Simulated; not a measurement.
Reaction (cleavage of the Si–B bond): `CO[SiH2][BH][AlH2]` + H₂Se → `CO[SiH2][SeH]` + `[BH2][AlH2]`

Gas-phase electronic energies from the program, PBE0-D4/def2-TZVP geometries. CCSD(T)/CBS adds triple-zeta CCSD(T) − MP2 to the extrapolated MP2 energy (def2 sets, frozen cores). This one scheme is used for every species. DFT in def2-TZVPP. For Se outer-core shells are correlated without core-valence functions, which leaves a few kJ/mol of doubt a bond. Scalar relativity is left out up to krypton. Each species was taken in one conformer, which may not be the lowest.

`CO[SiH2][BH][AlH2]`:

Cartesian coordinates in Å:
```
C -0.724 -2.269 0.994
O 0.459 -1.527 1.161
Si 0.545 0.084 0.817
B 0.065 0.668 -1.032
Al 0.486 2.593 -1.785
H -0.503 -3.318 1.200
H -1.507 -1.937 1.686
H -1.111 -2.192 -0.030
H -0.412 0.855 1.684
H 1.928 0.477 1.194
H -0.539 -0.098 -1.736
H 1.829 2.854 -2.601
H -0.515 3.809 -1.551
```

H₂Se:

Cartesian coordinates in Å:
```
Se 0.197 -0.398 -0.521
H 0.888 0.227 0.612
H -1.085 0.171 -0.091
```

`CO[SiH2][SeH]`:

```xyz
10

C     1.105    0.897    0.927
O     0.584   -0.289    0.368
Si   -0.524   -0.279   -0.839
Se   -1.310   -2.372   -1.179
H     1.769    1.411    0.222
H     0.308    1.589    1.224
H     1.681    0.630    1.814
H    -1.623    0.656   -0.479
H     0.076    0.125   -2.138
H    -2.066   -2.368    0.081
```

`[BH2][AlH2]`:

Z-matrix (Å, degrees):
```
B
Al 1 2.115
H 1 1.200 2 122.9
H 1 1.200 2 122.9 3 -180.0
H 2 1.594 1 121.0 3 90.1
H 2 1.594 1 121.0 3 -89.9
```

| level | ΔE (kJ/mol) |
| --- | --- |
| PBE0-D4 | -66.3 |
| CCSD/def2-TZVPP | -71.3 |

Question: What does CCSD(T)/CBS give? (Estimate.)

Answer: Computed: -74.2 kJ/mol. The listed levels differ from it by 7.9, 2.9 kJ/mol.

Largest T1 diagnostic among the species: 0.013.

From PBE to PBE0 (25 % exact exchange), in def2-TZVPP and without D4, ΔE moves by −6.2 kJ/mol.

CCSD(T)/CBS has its own doubt, a few kJ/mol and more with outer-core shells, so smaller differences from it don't rank the levels.

Wall-clock times of runs on species here (3 to 13 atoms): PBE0-D4/def2-TZVPP single point (4 runs), 0.56 to 3.7 s each; PBE0-D4/def2-TZVP relaxation (4 runs), 3.6 to 68 s each; PBE0-D4/def2-TZVP vibrational analysis (3 runs), 4.5 s to 2.2 min each; CCSD(T)/def2-TZVPP single point (4 runs), 1.4 s to 3 min each. They ran on 2 to 4 threads of various AMD EPYC, Arm Neoverse and Intel Xeon processors. The hosts were shared, so the times are rough. The program was a development build.
